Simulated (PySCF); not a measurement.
Isomers of C7H10, mass 94.078 u with the commonest isotopes. Theory: PBE0-D3(BJ)/def2-SVP geometry optimisation, gas phase in PySCF 2.14.0. One conformer each, none proved a minimum here; rigid rotors.

Problem. Order these by radius of gyration √(Σ m r²/M), smallest first.
A. `C1(=C)/C(CC1)=C/C`
B. `[CH2:1]=[CH:2][CH:3]([CH:4]=[CH2:5])[CH:6]=[CH2:7]` with C1–C2–C3–C4 116°, C2–C3–C4–C5 132°, C2–C3–C6–C7 122°
C. `[CH2:1]=[CH:2]/[CH:3]=[CH:4]/[C:5](=[CH2:6])[CH3:7]` with C1–C2–C3–C4 180°, C3–C4–C5–C6 180°
D. `[CH2:1]=[CH:2][C:3](=[CH2:4])/[CH:5]=[CH:6]/[CH3:7]` with C1–C2–C3–C4 -156°, C2–C3–C5–C6 24°
E. `[CH:1]#[C:2][C:3]1([CH3:4])[CH2:5][CH2:6][CH2:7]1` with C2–C3–C5–C6 -135°, C3–C5–C6–C7 17°, C5–C6–C7–C3 -17°, C2–C3–C7–C6 135°

Solution. E (1.828 Å), A (1.962 Å), B (2.011 Å), D (2.084 Å), C (2.289 Å).

Problem. Order these by dipole moment, smallest first.
A. `[CH2:1]=[CH:2][CH:3]([CH:4]=[CH2:5])[CH:6]=[CH2:7]` with C1–C2–C3–C4 116°, C2–C3–C4–C5 132°, C2–C3–C6–C7 122°
B. `[CH2:1]=[C:2]1[CH:3]=[C:4]1[CH2:5][CH2:6][CH3:7]` with C3–C4–C5–C6 0°, C4–C5–C6–C7 180°
C. `C=C1CC/C1=C\C`
D. `[CH2:1]=[CH:2]/[CH:3]=[CH:4]/[C:5](=[CH2:6])[CH3:7]` with C1–C2–C3–C4 180°, C3–C4–C5–C6 180°

Solution. A (0.07 D), D (0.31 D), C (0.65 D), B (2.74 D).

Problem. Order these by out-of-plane moment Σ m c² = (Ia + Ib − Ic)/2, smallest first.
A. `[CH:1]#[C:2][C:3]1([CH3:4])[CH2:5][CH2:6][CH2:7]1` with C2–C3–C5–C6 -135°, C3–C5–C6–C7 17°, C5–C6–C7–C3 -17°, C2–C3–C7–C6 135°
B. `[CH2:1]=[CH:2][CH:3]([CH:4]=[CH2:5])[CH:6]=[CH2:7]` with C1–C2–C3–C4 116°, C2–C3–C4–C5 132°, C2–C3–C6–C7 122°
C. `C=C1CC/C1=C\C`
D. `[CH2:1]=[CH:2]/[CH:3]=[CH:4]/[C:5](=[CH2:6])[CH3:7]` with C1–C2–C3–C4 180°, C3–C4–C5–C6 180°
E. `[CH2:1]=[CH:2][C:3](=[CH2:4])/[CH:5]=[CH:6]/[CH3:7]` with C1–C2–C3–C4 -156°, C2–C3–C5–C6 24°

Solution. D (1.58 u·Å²), C (4.78 u·Å²), E (5.29 u·Å²), B (16.86 u·Å²), A (41.26 u·Å²).

| SMILES | point group | Ia (u·Å²) | Ib (u·Å²) | Ic (u·Å²) | κ | μa (D) | μb (D) | μc (D) |
| --- | --- | --- | --- | --- | --- | --- | --- | --- |
| C=C1CC/C1=C\C | Cs | 106.29 | 260.52 | 357.25 | -0.69 | 0.50 | 0.42 | 0.00 |
| C=CC(=C)/C=C/C | C1 | 128.90 | 284.79 | 403.11 | -0.61 | 0.52 | 0.17 | 0.08 |
| C=C/C=C/C(=C)C | Cs | 66.69 | 427.89 | 491.42 | -0.95 | 0.15 | 0.28 | 0.00 |
| C=CC(C=C)C=C | C1 | 165.02 | 232.49 | 363.79 | -0.06 | 0.07 | 0.02 | 0.02 |
| C#CC1(C)CCC1 | Cs | 113.24 | 242.22 | 272.95 | -0.82 | 0.72 | 0.13 | 0.00 |
| C=C1C=C1CCC | Cs | 52.44 | 449.30 | 492.35 | -0.98 | 2.63 | 0.78 | 0.00 |

Timing: 6 timed runs behind this (PBE0-D3(BJ)/def2-SVP geometry optimisation; inputs of 17 atoms) took 32 to 80 s of wall time each (median 40 s), on one thread (processor not recorded).
